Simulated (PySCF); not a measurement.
Several orderings of computed values.

Each SMILES stands for a single optimised conformer of the isolated species, non-relativistic unless stated. Electronic properties by PySCF.

The conformers computed, where there is a choice (atom-mapped SMILES and torsion angles):
- `[CH2:1]=[C:2][SiH2:3][F:4]`: C1–C2–Si3–F4 -123°
- `[CH3:1][CH2:2][O:3][SiH:4][SiH2:5][PH2:6]`: C1–C2–O3–Si4 48°, C2–O3–Si4–Si5 169°, O3–Si4–Si5–P6 173°, H–P6–Si5–Si4 -89°, H–P6–Si5–Si4 179°
- `[CH3:1][CH2:2][O:3][SiH2:4][SiH2:5][PH:6]`: C1–C2–O3–Si4 64°, C2–O3–Si4–Si5 176°, O3–Si4–Si5–P6 173°, H–P6–Si5–Si4 76°
- `[CH3:1][CH2:2][O:3][SiH2:4][SiH:5][PH2:6]`: C1–C2–O3–Si4 -65°, C2–O3–Si4–Si5 -55°, O3–Si4–Si5–P6 9°, H–P6–Si5–Si4 -67°, H–P6–Si5–Si4 -160°
- `[CH3:1][S+:2]/[C:3]([CH3:4])=[CH:5]\[CH:6]([F:7])[F:8]`: C1–S2–C3–C4 -4°, C3–C5–C6–F7 -10°
- `[CH3:1][CH2:2][N:3]([CH3:4])[CH:5]([CH3:6])[CH3:7]`: C1–C2–N3–C4 80°, C2–N3–C5–C6 72°
- `[CH3:1][S:2](=[O:3])(=[O:4])[N-:5][S:6]([CH3:7])(=[O:8])=[O:9]`: C1–S2–N5–S6 75°, S2–N5–S6–C7 75°

The conformers of `F[C@@H]1[SiH]C[SiH2]C[SiH2]1` [doublet state] aren't listed.

Problem. Rank by isotropic g value, lowest first (unrestricted B3LYP/pcH-1, mean-field spin–orbit at GFN2-xTB geometries).
A. `CCO[SiH2][SiH2][PH]` [radical]
B. `CCO[SiH2][SiH]P` [radical]
C. `C[S+]/C(C)=C\C(F)F` [radical]
D. `C=[C][SiH2]F` [radical]
E. `C1[SiH][C@H]([SiH2]C[SiH2]1)F` [radical]
F. `CCO[SiH][SiH2]P` [radical]

Solution. D (2.00217), E (2.00308), F (2.00322), B (2.00495), C (2.01061), A (2.01212).

Problem. Rank by smallest rotational constant, lowest first (GFN2-xTB).
A. `CCO[SiH][SiH2]P` [radical]
B. `C[S+]/C(C)=C\C(F)F` [radical]
C. `CCN(C)C(C)C`
D. `C=[C][SiH2]F` [radical]
E. `CS(=O)(=O)[N-]S(C)(=O)=O`

Solution. A (0.606 GHz), B (0.823 GHz), E (0.915 GHz), C (1.555 GHz), D (2.803 GHz).

Problem. By how much do the two ends of that ranking differ?

Solution. By 2.197 GHz, between `C=[C][SiH2]F` [doublet state] and `CCO[SiH][SiH2]P` [doublet state].

Time and hardware: 8 timed runs behind this (inputs of 8 to 22 atoms) took 13 s to 1.9 min of wall time each (median 71 s), on one thread of various AMD EPYC, Arm Neoverse and Intel Xeon processors (where recorded). Some hosts were shared, so the times are rough.
